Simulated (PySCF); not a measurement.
Gas-phase reaction: C6H5OH (phenol) + 2 H2 → HCHO (formaldehyde) + C5H8 (cyclic)

Energies from PySCF, thermal terms from the rigid-rotor harmonic-oscillator model, ideal gas at 1 bar. 'Table' is the NASA 1993 thermochemical table (part measured, part estimated). † marks an energy on the PBE0/def2-TZVP geometry and frequencies; other levels use their own. MP2 and CCSD(T) freeze the core. 6-31G* has spherical d functions here. All species are closed-shell singlets. B3LYP is the form with VWN-RPA correlation. MP2 isn't extrapolated to the basis-set limit. CCSD(T) isn't extrapolated to the basis-set limit. The table's entry may be an old estimate for C6H5OH (phenol), C5H8 (cyclic) (not checked at source).

```
level               ΔH°(298 K), kJ
------------------  --------------
table                         21.7
B3LYP/def2-TZVP†              28.9
BLYP/def2-TZVP†               42.5
CCSD(T)/def2-SVP†       (withheld)
HF/6-31G*               (withheld)
M06-2X/def2-TZVP†             30.7
MP2/def2-SVP†           (withheld)
MP2/def2-TZVPP†               37.7
PBE0/def2-SVP†                10.9
LDA/def2-TZVP†          (withheld)
ωB97M-V/def2-TZVP†            14.2
```

Complete the blanks.


- CCSD(T)/def2-SVP†, ΔH°(298 K), kJ: -8.9
- HF/6-31G*, ΔH°(298 K), kJ: -37.5
- MP2/def2-SVP†, ΔH°(298 K), kJ: 16.2
- LDA/def2-TZVP†, ΔH°(298 K), kJ: 37.0
